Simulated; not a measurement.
C2H4OSi, SMILES `O=C[C][SiH3]` (excited triplet) (charge 0, multiplicity 3). This triplet is an excited state, 0.14 eV above the relaxed singlet at the level frozen-core SC-NEVPT2@CASSCF(2e,2o)/cc-pVTZ.

Cartesian coordinates (Å):
```xyz
8

O      2.7753    -0.1008     0.6075
C      1.7823    -0.1118    -0.1079
C      0.4572     0.0020     0.3696
Si    -1.3618     0.0886     0.2452
H      1.8883    -0.2153    -1.2084
H     -1.8104     1.3847     0.8118
H     -1.9400    -1.0343     1.0241
H     -1.7910    -0.0131    -1.1762
```
Charge 0, spin multiplicity 3.

Task: Give the natural occupations of the active orbitals, the CASSCF energy and the corrected energy for frozen-core SC-NEVPT2@CASSCF(6e,6o)/cc-pVTZ // PBE0-D3(BJ)/def2-TZVP run with an electronic-structure code.

Result: 
```json
{
  "natural_occupations": "1.98, 1.93, 1.00, 1.00, 0.06, 0.02",
  "CASSCF energy": "-441.8928 Ha",
  "corrected_energy": "-442.4236 Ha"
}
```
